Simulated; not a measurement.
An input meant for the cluster Cu₂H₄ (charge 0, singlet).

```yaml
crystal:
  periodic: [false, false, false]
  atoms:
    - {symbol: Cu, position_ang: [-0.023278, -1.349810, -1.000625]}
    - {symbol: Cu, position_ang: [0.301559, 0.384175, 0.521314]}
    - {symbol: H, position_ang: [0.175596, 1.766375, 1.426540]}
    - {symbol: H, position_ang: [-1.065055, -1.636413, -2.044885]}
    - {symbol: H, position_ang: [1.070480, -0.953497, 0.165313]}
    - {symbol: H, position_ang: [-0.459292, 1.789159, 0.932344]}
basis:
  gaussian: {orbitals: def2-TZVP}
magnetization: {spin_polarized: true, initial_magnetization: 6}
hamiltonian: {xc: {name: wB97}}
scf: {lower_state_search: off}
output: {forces: true}
```

```sh
$ dft run in.yaml --threads 4 --pin off --events-out ev --progress --plain --max-ram 3916MiB
```

Output, abridged:

```
Functional definition: wB97
1082 factors; their error is unknown
291 factors; integrals over basis functions are off by at most 3.3e-5 eV
mean field evaluation 1: about -89330.2693 eV, gradient 3.6e1 eV
mean field evaluation 2: about -89295.7646 eV, gradient 1.4e2 eV
mean field evaluation 4: about -89334.0395 eV, gradient 9.1e0 eV
mean field evaluation 8: about -89334.2525 eV, gradient 7.7e0 eV
mean field evaluation 16: about -89337.0065 eV, gradient 8.8e-2 eV
mean field evaluation 32: about -89337.0910 eV, gradient 5.9e-3 eV
mean field -89337.09095587 eV, -3283.0775377729 hartree, gradient 2.9e-6 eV, S^2 12.006669; 0 other end points of the search recorded, 0 dependent functions left out
reference -89337.09096126 eV, -3283.0775379711 hartree; 34, 28 occupied and 80, 86 virtual orbitals, 1082 factors
Total energy: -89337.09096126 eV, -3283.0775379711 hartree
Atom 0 at    -0.023278    -1.349810    -1.000625 Å, force     1.884618     0.206294     1.666034 eV/Å
Atom 1 at     0.301559     0.384175     0.521314 Å, force    -0.684019    -0.010812    -0.555950 eV/Å
Atom 2 at     0.175596     1.766375     1.426540 Å, force     0.416490     0.341113     0.585879 eV/Å
Atom 3 at    -1.065055    -1.636413    -2.044885 Å, force    -1.741926    -0.016383    -1.410927 eV/Å
Atom 4 at     1.070480    -0.953497     0.165313 Å, force     1.001934    -1.342221    -0.175453 eV/Å
Atom 5 at    -0.459292     1.789159     0.932344 Å, force    -0.877097     0.822009    -0.109583 eV/Å
Dipole moment:    -0.336615     0.063603    -0.224448 e Å
Checks for a lower state left out: stability, starts, cluster_reference, orbital_swaps, neighbouring_geometries, increment
```

In this input the spin is set far too high (6 unpaired electrons typed, 0 in the singlet as meant). The run converged. The result belongs to that input, not to the species as meant.

Cost: the run behind this (6 atoms in its input) took 15 s (wall time) on 4 threads of Intel Xeon Platinum 8259CL. The host was shared, and the program was a development build.
